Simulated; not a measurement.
A set of 12 reactions (ligand exchange), with CCSD(T)/CBS values in kJ/mol:

| reaction | ΔE |
| --- | --- |
| `BO[SiH3]` + `C=CCN` → `BNCC=C` + `O[SiH3]` | -24.5 |
| `BO[SiH3]` + `[SiH3]N[SiH3]` → `BN([SiH3])[SiH3]` + `O[SiH3]` | 12.2 |
| `O[SiH2]/C=C\[SiH](O)F` + `NBS` → `O[SiH](F)NBS` + `C=C[SiH2]O` | -54.3 |
| `C=C[SiH](O)Cl` + `[OH][GeH3]` → `O[SiH](Cl)[O][GeH3]` + `C=C` | -129.4 |
| `[NH2][GeH3]` + `OB(O)O` → `OB(O)[O][GeH3]` + NH₃ | -33.0 |
| `O=C[O][GeH3]` + `BN` → `B[NH][GeH3]` + `O=CO` | 33.9 |
| `F/C=[CH]/[GeH3]` + `CC#CO` → `CC#C[O][GeH3]` + `C=CF` | -42.0 |
| `[F][GeH2][C](F)(F)F` + HI → `[F][GeH2][I]` + `FC(F)F` | -131.8 |
| `BC(N)=[Se]` + `C=C([SiH3])S` → `BSC(=C)[SiH3]` + `NC=[Se]` | -49.9 |
| `C=CS[SiH2]C` + `OB[SiH3]` → `C[SiH2]OB[SiH3]` + `C=CS` | -29.0 |
| `[F][SnH2][AsH2]` + `N[SiH3]` → `[SiH3]N[AsH2]` + `[F][SnH3]` | 94.9 |
| `[OH][Al]([SiH3])[Cl]` + `CC[Si]O` → `CC[Si]O[SiH3]` + `[OH][AlH][Cl]` | -83.6 |

Calculated with an electronic-structure code (gas phase, PBE0-D4/def2-TZVP geometries, no zero-point term in ΔE). CCSD(T)/CBS adds triple-zeta CCSD(T) − MP2 to the extrapolated MP2 energy (def2 sets, frozen cores). This one scheme is used for every species. Double bonds are as drawn, so ΔE can hold a change between cis and trans. DFT in def2-TZVPP. B3LYP here is the variant with VWN-RPA as its local correlation; programs differ in this. def2 core potentials past Kr. For As, Ge, I, Se, Sn outer-core shells are correlated without core-valence functions, which leaves a few kJ/mol of doubt a bond. Scalar relativity is left out up to krypton. Each species was taken in one conformer, which may not be the lowest. Close contacts that the SMILES don't draw, and that count in the energies: Se···B 2.27 Å in `BC(N)=[Se]`.

Give the mean, mean absolute and largest difference (level minus CCSD(T)/CBS, kJ/mol) for: PBE-D4, r2SCAN-D4, B3LYP-D4, ωB97M-V, B2PLYP, r2SCAN, PBE0, HF/def2-TZVPP, MP2/def2-TZVPP, SCS-MP2/def2-TZVPP, CCSD/def2-TZVPP, HF/def2-QZVPP, SCS-MP2/def2-QZVPP, CCSD/CBS(def2). (Estimate.)

The program gave:
```
             level  mean  mean absolute  largest
            PBE-D4   7.4            9.2     27.5
         r2SCAN-D4   2.4            3.5      8.6
          B3LYP-D4   0.0            3.2     -7.6
           ωB97M-V   0.6            2.8     -7.5
            B2PLYP  -0.8            2.6     -7.2
            r2SCAN   2.7            3.6      9.5
              PBE0   5.1            6.2     22.4
     HF/def2-TZVPP  -9.0           15.2    -24.4
    MP2/def2-TZVPP  -2.0            3.0     -8.1
SCS-MP2/def2-TZVPP  -3.6            4.5    -14.1
   CCSD/def2-TZVPP  -1.9            3.4    -12.4
     HF/def2-QZVPP  -9.8           16.5    -27.4
SCS-MP2/def2-QZVPP  -3.4            4.4    -13.2
    CCSD/CBS(def2)  -1.0            1.9     -3.6
```

The largest T1 diagnostic in the set is 0.018, for `BC(N)=[Se]` (customary mark 0.02).

CCSD(T)/CBS is a level of theory with its own doubt, and the functionals carry their triple-zeta basis error, so these figures describe this set and don't rank the functionals.

Wall times of runs on species here (2 to 14 atoms): PBE-D4/def2-TZVPP single point (46 runs), 0.4 to 5.5 s each on 2 to 4 threads, plus one NVIDIA H100 GPU for one of the runs; B3LYP-D4/def2-TZVPP single point (46 runs), 0.4 to 10 s each on 2 to 4 threads, plus one NVIDIA H100 GPU for one of the runs; B97M-V/def2-TZVPP single point (40 runs), 0.9 to 19 s each on 2 to 4 threads; PBE0-D4/def2-TZVP relaxation (46 runs), 2 s to 3 min each on 2 to 4 threads, plus one NVIDIA H100 GPU for one of the runs; CCSD(T)/def2-QZVPP single point (13 runs), 2.6 s to 8 min each on 2 to 4 threads, plus one NVIDIA H100 GPU for 4 of the runs; PBE0-D4/def2-TZVP vibrational analysis (40 runs), 3.6 s to 4 min each on 2 to 4 threads. They ran on various AMD EPYC, Arm Neoverse and Intel Xeon processors (where recorded). Some hosts and some GPUs were shared with other jobs. The program was a development build.
